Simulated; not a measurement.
Reaction (formal exchange of groups at a Ge–C bond): `B[CH2][GeH3]` + `C=C(N)Cl` → `N/C(Cl)=[CH]/[GeH3]` + `BC`

Gas-phase electronic energies from the program, PBE0-D4/def2-TZVP geometries. CCSD(T)/CBS adds triple-zeta CCSD(T) − MP2 to the extrapolated MP2 energy (def2 sets, frozen cores). This one scheme is used for every species. DFT in def2-TZVPP. B3LYP here is the variant with VWN-RPA as its local correlation; programs differ in this. For Ge outer-core shells are correlated without core-valence functions, which leaves a few kJ/mol of doubt a bond. Scalar relativity is left out up to krypton. Each species was taken in one conformer, which may not be the lowest.

(1) Is it downhill or uphill in electronic energy at CCSD(T)/CBS, and by how much? (An estimate is asked.)

(2) What do these levels give: ωB97X-V, PBE, PBE0, B3LYP, HF/def2-QZVPP, MP2/def2-QZVPP? (An estimate is asked.)

Largest T1 diagnostic among the species: 0.012.

## Answers

(1) The program gave: Uphill: ΔE = +2.5 kcal/mol.

(2) The calculation gave: ωB97X-V 1.8, PBE 3.0, PBE0 2.8, B3LYP 2.8, HF/def2-QZVPP 2.0, MP2/def2-QZVPP 2.0 kcal/mol.

Wall times of runs on species here (7 to 11 atoms): PBE0-D4/def2-TZVPP single point (4 runs), 1.3 to 4.9 s each on 2 to 4 threads; PBE0-D4/def2-TZVP vibrational analysis (3 runs), 38 s to 1.7 min each on 2 threads. They ran on Arm Neoverse V1 or Arm Neoverse V2 (where recorded). Some hosts were shared with other jobs. The program was a development build.
